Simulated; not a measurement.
Values are calculated unless marked as measured or tabulated.
Species: Db II. Configuration: [Hg] 5f14 6p5.5 6d2 7s2 7p0.5 (fractional occupations, a model configuration). Code: a radial shooting solver on a logarithmic mesh with Libxc functionals. Model: scalar-relativistic Kohn-Sham, LDA (Slater exchange, Perdew-Wang correlation), spin-polarised, spherical densities, finite nucleus; open shells are filled with parallel spins first (spin-orbit coupling, left out, can overturn this in heavy ions); Fermi nuclear charge, rms radius 5.96 fm (estimated from 0.836 A^(1/3) + 0.57 fm).

Unscreened Slater integrals over Kohn-Sham orbitals (cm^-1). They are taken over the spin-up orbitals.

F0(7p,7p): 50911
F2(7p,7p): 27961
F0(7p,6d): 60741
F2(7p,6d): 23228
G1(7p,6d): 14069
G3(7p,6d): 10573
F0(7p,7s): 57740
G1(7p,7s): 30370
F0(7p,5f): 66105
F2(7p,5f): 9553.1
G2(7p,5f): 2378.5
G4(7p,5f): 2126.3
F0(6d,6d): 91487
F2(6d,6d): 48141
F4(6d,6d): 31873
F0(6d,7s): 77977
G2(6d,7s): 30056
F0(6d,5f): 115380
F2(6d,5f): 33353
F4(6d,5f): 16610
G1(6d,5f): 14267
G3(6d,5f): 11600
G5(6d,5f): 9000.5
F0(7s,7s): 70664
F0(7s,5f): 89756
G3(7s,5f): 4407.2
F0(5f,5f): 222060
F2(5f,5f): 111240
F4(5f,5f): 73220
F6(5f,5f): 54016

Derived for the open shells (J is the average intra-shell exchange parameter used in DFT+U). 6d: Racah B = F2/49 - 5 F4/441 = 621.1 cm^-1, C = 35 F4/441 = 2530 cm^-1, C/B = 4.07, F4/F2 = 0.662, J = (F2 + F4)/14 = 5715 cm^-1. 7p: J = F2/5 = 5592 cm^-1.

Cost: the run behind this took 0.35 s (wall time) on one thread (processor not recorded).
